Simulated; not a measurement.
Cu3+, configuration [Ar] 3d8 (the NIST ground configuration).

Calculated with a radial shooting solver on a logarithmic mesh with Libxc functionals: non-relativistic Kohn-Sham, PBE, spin-polarised, spherical densities, point nucleus; open shells are filled with parallel spins first.

Energy parts (hartree):
| part | energy |
|---|---|
| total | -1637.80881 |
| kinetic | 1636.69841 |
| electron-nucleus | -3876.91843 |
| Hartree | 668.03928 |
| exchange-correlation | -65.62808 |

Orbitals (lengths in bohr, moments of r in powers of bohr; <r^-3> diverges for s and p1/2; r(90%) holds 90 % of the orbital's charge):
[
 {"orbital": "1s down", "occ.": "1", "eigenvalue (hartree)": "-323.1431", "<r^2>": "0.003751", "<r^-3>": "-", "r(90%)": "0.0942"},
 {"orbital": "1s up", "occ.": "1", "eigenvalue (hartree)": "-323.1430", "<r^2>": "0.003751", "<r^-3>": "-", "r(90%)": "0.0942"},
 {"orbital": "2s up", "occ.": "1", "eigenvalue (hartree)": "-39.97816", "<r^2>": "0.06719", "<r^-3>": "-", "r(90%)": "0.369"},
 {"orbital": "2s down", "occ.": "1", "eigenvalue (hartree)": "-39.92929", "<r^2>": "0.06708", "<r^-3>": "-", "r(90%)": "0.369"},
 {"orbital": "2p up", "occ.": "3", "eigenvalue (hartree)": "-35.25645", "<r^2>": "0.05297", "<r^-3>": "673.2", "r(90%)": "0.340"},
 {"orbital": "2p down", "occ.": "3", "eigenvalue (hartree)": "-35.22044", "<r^2>": "0.05286", "<r^-3>": "674.2", "r(90%)": "0.339"},
 {"orbital": "3s up", "occ.": "1", "eigenvalue (hartree)": "-5.81010", "<r^2>": "0.5885", "<r^-3>": "-", "r(90%)": "1.07"},
 {"orbital": "3s down", "occ.": "1", "eigenvalue (hartree)": "-5.71966", "<r^2>": "0.5912", "<r^-3>": "-", "r(90%)": "1.07"},
 {"orbital": "3p up", "occ.": "3", "eigenvalue (hartree)": "-4.33457", "<r^2>": "0.6431", "<r^-3>": "87.67", "r(90%)": "1.14"},
 {"orbital": "3p down", "occ.": "3", "eigenvalue (hartree)": "-4.24529", "<r^2>": "0.6479", "<r^-3>": "86.91", "r(90%)": "1.14"},
 {"orbital": "3d up", "occ.": "5", "eigenvalue (hartree)": "-1.84788", "<r^2>": "0.9108", "<r^-3>": "9.198", "r(90%)": "1.43"},
 {"orbital": "3d down", "occ.": "3", "eigenvalue (hartree)": "-1.76247", "<r^2>": "0.9440", "<r^-3>": "9.018", "r(90%)": "1.46"}
]

The highest occupied level is 3d down at -47.959 eV. Virial ratio -V/T = 2.00068. Spin moment in Bohr magnetons: 2. The density falls to 0.001 e/bohr^3 at r = 2.64 bohr. Summed over all electrons, <r^2> = 12.90 bohr^2, which gives a Langevin (diamagnetic) susceptibility term of -10.2 x 10^-6 cm^3/mol. The spin density at the nucleus is -0.502 e/bohr^3 (1s -0.021, 2s -1.172, 3s 0.692), a Fermi contact field of -26.3 T. For comparison, the ionisation energy in NIST's Atomic Spectra Database is 57.38 eV (semi-empirical). In exact Kohn-Sham theory the highest level is minus the ionisation energy, but local and semilocal functionals leave it too shallow, through self-interaction and a potential that decays too fast; potentials with the right tail come closer.

The calculation behind this took 0.09 s on one thread (processor not recorded).
